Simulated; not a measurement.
One group Y is varied and pulled off as a radical: adamantane-like cage (HSn)3(YSn)O6. Gas-phase values, no solvent. Each species was relaxed from one start; no search for lower structures was made at this level. In the def2 sets, heavy atoms carry core potentials. Strings in code marks are SMILES.

A: Y = vinyl (adamantane-like cage (HSn)3(vinylSn)O6)
B: Y = phenyl (adamantane-like cage (HSn)3(phenylSn)O6)
C: Y = isopropyl (adamantane-like cage (HSn)3(isopropylSn)O6)
D: Y = trifluoromethyl (adamantane-like cage (HSn)3(trifluoromethylSn)O6)

### Question
Rank these by dipole moment (lowest first), as CAM-B3LYP-D3(BJ)/def2-SVP // B3LYP-D3(BJ)/def2-SVP run with an electronic-structure code gives it.

### Answer
A (1.37 D), B (1.88 D), C (1.99 D), D (2.21 D)
